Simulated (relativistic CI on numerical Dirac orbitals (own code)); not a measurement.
## Mc⁴⁵⁺: sensitivity of the levels to the model

Base calculation: Dirac-Coulomb-Breit CI, orbitals from a KLI potential per configuration, model QED (radiative potential, 1s self-energy scaled to tabulated hydrogen-like ionisation energies up to Z = 110 and extrapolated), unscaled Slater integrals.

Configurations in the expansion (outside the closed core [Kr] 4d10 4f14): 5s2.5p6.5d2, 5s2.5p6.5d.5f, 5s2.5p5.5d3, 5s2.5p6.5d.5g, 5s2.5p6.5d.6s, 5s2.5p5.5d2.5f, 5s.5p6.5d3, 5s2.5p6.5f.6s, 5s2.5p5.5d2.5g, 5s2.5p6.5d.6p, 5s.5p6.5d2.5f, 5s2.5p6.5f.5g, 5s2.5p6.5d.6d, 5s2.5p5.5d2.6s, 5s.5p6.5d2.5g, 5s2.5p6.5d.6f, 5s2.5p5.5d2.6p, 5s2.5p6.5d.7s, 5s2.5p6.5d.6g, 5s2.5p6.5d.7p, 5s.5p6.5d.5f.6s, 5s2.5p6.5f2, 5s2.5p5.5f3, 5s2.5p6.5g2, 5s2.5p5.5f.5g2, 5s2.5p6.6s2, 5s2.5p5.5f.6s2, 5p6.5d4, 5p5.5d5, 5p5.5d4.5f, 5s2.5p6.5g.6s, 5s2.5p5.5f.5g.6s. Double excitations out of closed p, d and f shells are left out; levels of such configurations are missing from the list, as are those of other unlisted configurations, and high levels can miss mixing partners. These lack a partner that the ground configuration has and come out too high: 5s2.5p5.5d2.5g, 5s.5p6.5d2.5f, 5s2.5p5.5d2.6s, 5s.5p6.5d2.5g, 5s2.5p5.5d2.6p.

Variants: (1) P86 correlation estimate; (2) QED terms removed; (3) one mean potential for all configurations. Shifts of the energy above 5s2.5p6.5d2 3F_2, in cm⁻¹, for the lowest level and the first level of each name with at least 55 % of one term (blank where a level changes its place among those of its configuration and J or its character, or is not in the variant):

```csv
Level,Base,Δ(1),Δ(2),Δ(3)
5s2.5p6.5d2 3F_2,0,0,0,0
5s2.5p6.5d2 3P_0,64840,0,-3,-8
5s2.5p6.5d2 3F_3,381542,-1,-677,-24
5s2.5p6.5d2 3P_1,419922,-1,-672,-25
5s2.5p6.5d2 1G_4,421851,+2,-675,-26
5s2.5p6.5d2 3F_4,785937,0,-1352,-49
5s2.5p6.5d2 1S_0,877429,-4,-1350,-52
5s2.5p6.5d.5f 3H°_4,2176226,+1288,+680,-1571
5s2.5p5.5d3 3P°_1,2222645,+1259,+3411,-1951
5s2.5p5.5d3 3I°_7,2229317,+1261,+3422,-1954
```

At this charge energies of transitions that change n are usually good to better than 1 %, and those within a shell (Δn = 0) to a few per cent.

Ionisation energy from the two ground configurations alone: base 1776.61 eV; P86 correlation estimate 1778.49 eV.

LS names give the leading component of a level, which can be under half, so a name can repeat, a term be missing and a line seem to break the LS rules.

Cost: 4 timed runs behind this took 4 to 5.2 s of wall time each, on one thread of AMD EPYC 9R45 (Zen 5). The hosts were shared with other jobs, which can slow a run.
